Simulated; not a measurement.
CH6OSeSi (`C[SiH](O)[SeH]`). Charge 0, multiplicity 1.

```
atom   x (Å)   y (Å)   z (Å)
  C1   0.497   1.233   0.414
 Si2  -0.519  -0.122  -0.336
  O3  -1.259  -0.887   0.920
 Se4   0.713  -1.572  -1.602
  H5   0.985   1.822  -0.364
  H6  -0.141   1.893   1.008
  H7   1.265   0.818   1.070
  H8  -1.503   0.392  -1.326
  H9  -1.689  -1.721   0.723
 H10   1.651  -1.856  -0.508
```

Task: List the harmonic frequencies (cm⁻¹, unscaled) at PBE0-D4/def2-TZVP. (Best estimate.)

Result: Computed: 150, 151, 197, 209, 261, 309, 381, 578, 688, 743, 766, 834, 866, 890, 937, 1278, 1443, 1444, 2206, 2437, 3054, 3139, 3150, 3914.

Task: Is this a minimum?

Result: Yes, all 24 modes are real.

Task: Give the ideal-gas thermochemistry at 298.15 K and 1 bar (rigid rotor, harmonic oscillator; point group C1, symmetry number 1).

Result: Zero-point energy 179.6 kJ/mol; H(298) − E = 200.9 kJ/mol; entropy 350.0 J/(mol·K), of which translation 170.6, rotation 114.3, vibration 65.2; G(298) − E = 96.5 kJ/mol.

Task: And at 400, 500, 600, 800 and 1000 K?

Result: 
```csv
T (K),H − E (kJ/mol),S (J/mol/K),G − E (kJ/mol)
400,213.0,384.9,59.1
500,226.6,415.0,19.0
600,241.3,441.9,-23.8
800,273.7,488.4,-117.0
1000,309.0,527.7,-218.7
```

Wall-clock times of runs on this molecule (10 atoms): PBE0-D4/def2-TZVP relaxation, 14 s; PBE0-D4/def2-TZVP vibrational analysis, 77 s. They ran on 4 threads of Intel Xeon 6975P-C. The hosts were shared, so the times are rough. The program was a development build.
